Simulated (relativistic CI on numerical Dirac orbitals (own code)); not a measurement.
**Crystal-field levels of Db4+, 6d**

Calculated by Dirac-Coulomb-Breit CI, KLI orbitals optimised for each configuration, QED by a radiative potential, valence Slater integrals scaled by 0.9, one configuration in a parametric crystal field (own radial code).

Field parameters in Wybourne normalisation: Oh B⁴₀ = 21Dq, B⁴₄ = √(5/14) B⁴₀. The field is a parameter set, without covalency.

S and J are read from ⟨S²⟩ = S(S + 1) and ⟨J²⟩ = J(J + 1) of each level; they are not fictitious spins.

Oh, 10Dq = 9500 cm⁻¹, the lowest 3 levels:

```
E (cm⁻¹)  Degeneracy  Irrep     S     J
     0.0           4     Γ8  0.50  1.62
    8679           2     Γ7  0.50  2.50
   15885           4     Γ8  0.50  2.42
```

Oh, 10Dq = 17100 cm⁻¹, the lowest 3 levels:

```tsv
E (cm⁻¹)	Degeneracy	Irrep	S	J
0.0	4	Γ8	0.50	1.71
7980	2	Γ7	0.50	2.50
22088	4	Γ8	0.50	2.35
```

The free-ion ground term has S = 1/2. Every field shown keeps that spin.

Levels of this model without a field, named by their leading LS term: 2D_3/2 0, 2D_5/2 10973 cm⁻¹.
